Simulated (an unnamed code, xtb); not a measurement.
Isomers of CH2Cl2FSi in order of energy

6 gas-phase structures of CH2Cl2FSi, found in a search over its isomers (lower ones may exist). Each was relaxed with GFN2-xTB; where two conformers were screened, the lower at r2SCAN-D4/def2-SVP is listed:

A. `F[SiH2][C](Cl)Cl`, a doublet
B. `FC[Si](Cl)Cl`, a doublet
C. `F[CH][SiH](Cl)Cl`, a doublet
D. `[CH2][Si](F)(Cl)Cl`, a doublet
E. `F[Si@H](Cl)[CH]Cl`, a doublet
F. `F[SiH]C(Cl)Cl`, a doublet

**Question.** Which do you expect lowest at r2SCAN-D4/def2-SVP, and how would the others follow?

**Answer.** Calculated order at r2SCAN-D4/def2-SVP: D (0.0), E (37.4), B (47.0), C (51.4), A (74.4), F (78.2) kcal/mol.

Energies above the lowest of each column, in kcal/mol:

```json
{"structure": "D", "GFN2-xTB": "0.0", "HF/STO-3G": "0.0", "r2SCAN-D4/def2-SVP": "0.0"}
{"structure": "E", "GFN2-xTB": "11.7", "HF/STO-3G": "39.1", "r2SCAN-D4/def2-SVP": "37.4"}
{"structure": "B", "GFN2-xTB": "22.2", "HF/STO-3G": "15.9", "r2SCAN-D4/def2-SVP": "47.0"}
{"structure": "C", "GFN2-xTB": "29.2", "HF/STO-3G": "19.0", "r2SCAN-D4/def2-SVP": "51.4"}
{"structure": "A", "GFN2-xTB": "31.0", "HF/STO-3G": "76.1", "r2SCAN-D4/def2-SVP": "74.4"}
{"structure": "F", "GFN2-xTB": "39.7", "HF/STO-3G": "77.5", "r2SCAN-D4/def2-SVP": "78.2"}
```

Every level run on D puts it lowest or level with the lowest. Some further structures that were screened fall inside this span and aren't listed. Flexible structures stand in one conformer each, not always the lowest. D keeps a small imaginary mode. Frequencies (PBE0-D3(BJ)/def2-SVP) were run for D alone. Open shells are spin-unrestricted.

Over these structures GFN2-xTB departs from r2SCAN-D4/def2-SVP by 10.1 kcal/mol on average once a common shift is removed. The r2SCAN-D4/def2-SVP energy: about 1.6 s on a shared host (unnamed code).

Hardware used for the timed runs behind this: 2 threads of Intel Xeon 6975P-C (Granite Rapids). The machines were shared, and the unnamed code was a development build.
